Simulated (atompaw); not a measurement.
## Scattering properties, PAW (atompaw) potential for Se

| Quantity | Value |
| --- | --- |
| Element | selenium |
| Generator | atompaw 4.2.0.5 |
| Type | PAW |
| Functional | PBEsol |
| Relativity | scalar-relativistic |
| Frozen core | [Ar] 3d10 |
| Valence charge | 6 |
| Reference configuration | 4s2 4p4 |
| Partial waves | 4s (bound): rc 1.50 bohr; 4s channel at -0.1 Ry: rc 1.50 bohr; 4p (bound): rc 1.50 bohr; 4p channel at 3.4 Ry: rc 1.50 bohr |
| Local potential | troulliermartins scheme with l = 2 at 0 Ry, radius 1.40 bohr |
| Core correction | smooth core density matched at 0.75 bohr |
| Augmentation charge | sinc compensation charge, radius 1.15 bohr; PAW radius 1.50 bohr; waves and projectors: custom rrkj gramschmidtortho |

The phase is arctan(r·u′/u) with u = r·R(r), unwrapped; energies in Ry, scanned from -3 to 5 Ry. A pole is an energy at which the radial function vanishes at the test radius. The pseudo phase is shifted by a multiple of π to meet the all-electron one at the reference energy, and phase errors are pseudo minus all-electron; the curves can meet again beyond the range given. Levels narrower than the energy grid can be missing from the lists of poles.

```json
{"channel": "s", "radius (bohr)": "1.50", "reference energy (Ry)": "-1.27", "poles, all-electron": "none", "poles, pseudo": "none", "unbroken range about the reference energy with phases within 0.05 rad": "the whole range", "phase error 1 Ry above the reference energy (rad)": "-0.000"}
{"channel": "p", "radius (bohr)": "1.50", "reference energy (Ry)": "-0.48", "poles, all-electron": "none", "poles, pseudo": "none", "unbroken range about the reference energy with phases within 0.05 rad": "the whole range", "phase error 1 Ry above the reference energy (rad)": "-0.000"}
```

Note: ghost states, extra bound levels that the all-electron valence spectrum of the same l lacks: s at -929.1 eV, p at -249.2 eV. A true bound ghost makes a file unfit for plane-wave use.

Phases in the p channel:

```
E (Ry)  all-electron  pseudo
 -3.00         1.106   1.106
 -2.76         1.083   1.082
 -2.52         1.056   1.056
 -2.28         1.027   1.026
 -2.04         0.993   0.992
 -1.80         0.953   0.953
 -1.56         0.908   0.908
 -1.32         0.855   0.854
 -1.08         0.792   0.791
 -0.84         0.717   0.717
 -0.60         0.627   0.627
 -0.36         0.521   0.521
 -0.12         0.394   0.394
  0.12         0.246   0.246
  0.36         0.080   0.080
  0.60        -0.099  -0.099
  0.84        -0.280  -0.280
  1.08        -0.451  -0.452
  1.32        -0.606  -0.606
  1.56        -0.739  -0.739
  1.80        -0.852  -0.853
  2.04        -0.947  -0.947
  2.28        -1.027  -1.027
  2.52        -1.093  -1.093
  2.76        -1.150  -1.150
  3.00        -1.198  -1.198
  3.24        -1.240  -1.240
  3.48        -1.276  -1.276
  3.72        -1.307  -1.307
  3.96        -1.335  -1.335
  4.20        -1.360  -1.360
  4.44        -1.382  -1.382
  4.68        -1.402  -1.402
  4.92        -1.421  -1.421
```

Cost: the atompaw run behind this needed 12 s of wall time on one thread (processor not recorded).
